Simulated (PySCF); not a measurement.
Species: C7H6OS.
Bonds: O1–C2 (double), C2–C3, C3–C4 (aromatic), C4–C5 (aromatic), C5–C6 (aromatic), C6–C7 (aromatic), C7–C8 (aromatic), C8–S9, C3–C8 (aromatic). Hydrogens: H10 on C2; H11 on C4; H12 on C5; H13 on C6; H14 on C7; H15 on S9.

All values: CAM-B3LYP/def2-SVPD (PySCF, non-relativistic), on one gas-phase PBE0-D3(BJ)/def2-SVP geometry that isn't relaxed in the solvent. The solvent is an IEF-PCM continuum (cavity from Bondi-type radii × 1.2), and excitations are vertical TDDFT with non-equilibrium linear response and a frozen core. Specific hydrogen bonds and non-electrostatic terms are outside this model.

Gas-phase singlets (H = HOMO, L = LUMO):

```
state  E (eV)  λ (nm)      f  leading configurations
   S1   3.926     316  0.092                 H→L 96%
   S2   3.947     314  0.000               H-1→L 89%
   S3   5.009     248  0.027    H→L+1 57%, H-2→L 36%
   S4   5.673     219  0.508    H-2→L 55%, H→L+1 38%
   S5   5.823     213  0.000    H→L+2 38%, H→L+3 23%
```

Q: How does the list change in chloroform (ε = 4.711)?

A: 
```json
{"state": "S1", "E (eV)": "3.925", "λ (nm)": "316", "f": "0.129", "leading configurations": "H→L 97%", "change by rank (eV)": "-0.001"}
{"state": "S2", "E (eV)": "4.008", "λ (nm)": "309", "f": "0.001", "leading configurations": "H-2→L 90%", "change by rank (eV)": "+0.061"}
{"state": "S3", "E (eV)": "5.005", "λ (nm)": "248", "f": "0.046", "leading configurations": "H-1→L 50%, H→L+1 43%", "change by rank (eV)": "-0.004"}
{"state": "S4", "E (eV)": "5.550", "λ (nm)": "223", "f": "0.714", "leading configurations": "H→L+1 52%, H-1→L 44%", "change by rank (eV)": "-0.123"}
{"state": "S5", "E (eV)": "5.844", "λ (nm)": "212", "f": "0.000", "leading configurations": "H→L+2 39%, H→L+3 21%", "change by rank (eV)": "+0.021"}
```

Q: How does the list change in acetone (ε = 20.49)?

A: 
```json
{"state": "S1", "E (eV)": "3.956", "λ (nm)": "313", "f": "0.122", "leading configurations": "H→L 96%", "change by rank (eV)": "+0.030"}
{"state": "S2", "E (eV)": "4.029", "λ (nm)": "308", "f": "0.001", "leading configurations": "H-2→L 90%", "change by rank (eV)": "+0.082"}
{"state": "S3", "E (eV)": "5.019", "λ (nm)": "247", "f": "0.054", "leading configurations": "H-1→L 55%, H→L+1 39%", "change by rank (eV)": "+0.010"}
{"state": "S4", "E (eV)": "5.593", "λ (nm)": "222", "f": "0.682", "leading configurations": "H→L+1 56%, H-1→L 40%", "change by rank (eV)": "-0.080"}
{"state": "S5", "E (eV)": "5.858", "λ (nm)": "212", "f": "0.000", "leading configurations": "H→L+3 33%, H→L+2 30%", "change by rank (eV)": "+0.035"}
```

Q: How do the frontier levels move from gas to acetone?

A: 
```csv
orbital,gas (eV),solvent (eV),change (eV)
LUMO+2,1.14,1.32,+0.18
LUMO+1,0.24,0.42,+0.18
LUMO,-1.13,-1.03,+0.10
HOMO,-7.77,-7.77,0.00
HOMO-1,-9.21,-9.07,+0.14
HOMO-2,-9.23,-9.21,+0.02
HOMO-3,-10.31,-10.25,+0.06
```

The HOMO–LUMO gap goes from 6.64 to 6.74 eV. Rows go by rank; for HOMO-2, HOMO-1 and LUMO+2 the atom shares or the degeneracy differ between the runs, so the row needn't follow one orbital.

Shape of the structure used: `[O:1]=[CH:2][c:3]1[cH:4][cH:5][cH:6][cH:7][c:8]1[SH:9]`: O1–C2–C3–C4 180°, H–S9–C8–C7 180°.

Run times: 3 timed runs behind this (TDDFT CAM-B3LYP/def2-SVPD; inputs of 15 atoms) needed 1.7 to 2.2 min of wall time each, on one thread (processor not recorded).
